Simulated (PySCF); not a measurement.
PySCF was given this input:
```python
from pyscf import gto, scf, dft

mol = gto.Mole()
mol.atom = '''
    Si    0.004115    0.001363   -1.139429
    Cl   -0.013105    0.033133    0.936675
'''
mol.basis = 'cc-pvdz'
mol.charge = 0
mol.spin = 1
mol.verbose = 4
mol.build()

mf = dft.UKS(mol)
mf.xc = 'pbe0'
mf.kernel()
g = mf.nuc_grad_method()
grad = g.kernel()
```

### Question
What does this run give for the Mulliken (on the basis functions themselves) charges in atom order, HOMO energy, number of basis functions?

### Answer

```
Property                                                                          Value
------------------------------------------------------------------  -------------------
Mulliken (on the basis functions themselves) charges in atom order  Si1 0.19, Cl2 -0.19
HOMO energy                                                                    -5.18 eV
number of basis functions                                                            36
```

These values belong to the state on which the SCF converged, which isn't shown to be the lowest.
